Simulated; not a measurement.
A set of 12 reactions (redistribution), with CCSD(T)/CBS values in kJ/mol:

| reaction | ΔE |
| --- | --- |
| `[NH2][GeH]([OH])[CH2]F` + `O[SiH2][AlH2]` → `[NH2][GeH2][OH]` + `O[SiH]([AlH2])CF` | 6.8 |
| `[OH][Zr]([OH])([OH])[Cl]` + `BOC(C)C` → `CC(C)[O][Zr]([OH])([OH])[Cl]` + `BO` | -8.1 |
| `CO[SiH2]S[SiH2]Cl` + `F[SiH2]F` → `F[SiH2]Cl` + `CO[SiH2]S[SiH2]F` | 11.4 |
| `FC[SiH]([SiH3])S` + `CB[SiH3]` → `FC[SiH2][SiH3]` + `CB[SiH2]S` | -1.5 |
| `OB(O)Br` + `C[B-]1(Cl)OC(C(F)(F)F)=CC(C(F)(F)F)=[O+]1` → `O[B-]1(O)OC(C(F)(F)F)=CC(C(F)(F)F)=[O+]1` + `CB(Cl)Br` | 53.6 |
| `[NH2][AlH][CH]=S` + `O[SiH2]O[SiH2][SiH3]` → `[NH2][AlH][O][SiH2][SiH3]` + `O[SiH2]C=S` | -33.5 |
| `N=C[SiH2]F` + `[OH][AlH][CH2][SeH]` → `N=C[SiH2][SeH]` + `[OH][AlH][CH2]F` | 154.2 |
| `O[SiH2]O[SiH](Cl)Cl` + `CBO` → `[SiH3]O[SiH](Cl)Cl` + `OBCO` | 215.5 |
| `O[SiH2][SiH](O)[SiH3]` + `CC(=S)[O][GeH3]` → `CC(=S)O[SiH2]O` + `O[SiH]([SiH3])[GeH3]` | -105.2 |
| `OC[SiH]1C[SiH2]1` + `[SiH3]CC[SeH]` → `[SeH][SiH]1C[SiH2]1` + `OCCC[SiH3]` | -123.7 |
| `C=C[SiH2][AsH2]` + `N[Si](O)(O)F` → `C=C[SiH2][Si](O)(O)F` + `N[AsH2]` | 163.3 |
| `[NH2][GeH]([OH])[CH2]F` + `[AlH2][CH2]Cl` → `[NH2][GeH]([OH])[CH2]Cl` + `F[CH2][AlH2]` | 0.3 |

Program: an electronic-structure code. Geometries: PBE0-D4/def2-TZVP. ΔE: electronic, gas phase. CCSD(T)/CBS is the MP2 limit (def2-TZVPP, def2-QZVPP) plus CCSD(T) − MP2 in def2-TZVPP, frozen cores. This one scheme is used for every species. DFT in def2-TZVPP. B3LYP here is the variant with VWN-RPA as its local correlation; programs differ in this. Elements past krypton have def2 core potentials. For As, Br, Ge, Se, Zr outer-core shells are correlated without core-valence functions, which leaves a few kJ/mol of doubt a bond. Scalar relativity is left out up to krypton. Each species was taken in one conformer, which may not be the lowest. Close contacts that the SMILES don't draw, and that count in the energies: Se···Al 2.72 Å in `[OH][AlH][CH2][SeH]`; H···Si 1.64 Å in `OC[SiH]1C[SiH2]1`.

**Question.** Give the mean, mean absolute and largest difference (level minus CCSD(T)/CBS, kJ/mol) for: PBE-D4, r2SCAN-D4, B3LYP-D4, B2PLYP, r2SCAN, B3LYP, HF/def2-TZVPP, SCS-MP2/def2-TZVPP, CCSD/def2-TZVPP, HF/def2-QZVPP, MP2/def2-QZVPP, SCS-MP2/def2-QZVPP, HF/CBS(def2), MP2/CBS(def2). (An estimate is asked.)

**Answer.** The calculation gave: 
```csv
level,mean,mean absolute,largest
PBE-D4,-3.0,8.2,-19.6
r2SCAN-D4,-1.4,2.5,-6.3
B3LYP-D4,-1.8,4.3,-13.0
B2PLYP,-1.1,2.3,-5.5
r2SCAN,-1.5,2.9,-6.2
B3LYP,-2.8,5.4,-15.4
HF/def2-TZVPP,-3.0,5.8,-24.8
SCS-MP2/def2-TZVPP,0.4,1.6,4.5
CCSD/def2-TZVPP,-0.3,1.2,2.6
HF/def2-QZVPP,-2.8,5.6,-24.4
MP2/def2-QZVPP,1.6,3.6,9.3
SCS-MP2/def2-QZVPP,0.4,1.6,-5.1
HF/CBS(def2),-2.8,5.6,-24.3
MP2/CBS(def2),1.5,3.9,9.3
```

The largest T1 diagnostic in the set is 0.016, for `[OH][Zr]([OH])([OH])[Cl]` (customary mark 0.02).

CCSD(T)/CBS is a level of theory with its own doubt, and the functionals carry their triple-zeta basis error, so these figures describe this set and don't rank the functionals.

Wall times of runs on species here (5 to 20 atoms): PBE-D4/def2-TZVPP single point (47 runs), 0.55 to 12 s each on 2 to 11 threads, plus one NVIDIA H100 GPU for 8 of the runs; B3LYP-D4/def2-TZVPP single point (47 runs), 0.75 to 24 s each on 2 to 11 threads, plus one NVIDIA H100 GPU for 8 of the runs; r2SCAN-D4/def2-TZVPP single point (47 runs), 1.1 to 20 s each on 2 to 11 threads, plus one NVIDIA H100 GPU for 8 of the runs; MP2/def2-QZVPP single point (43 runs), 3.5 to 69 s each on 2 to 11 threads, plus one NVIDIA H100 GPU for 9 of the runs; PBE0-D4/def2-TZVP relaxation (47 runs), 2.6 s to 3 min each on 2 to 11 threads, plus one NVIDIA H100 GPU for 9 of the runs; PBE0-D4/def2-TZVP vibrational analysis (26 runs), 4.1 s to 4.2 min each on 2 to 4 threads. They ran on various AMD EPYC, Arm Neoverse and Intel Xeon processors (where recorded). Some hosts and some GPUs were shared, and the program was a development build.
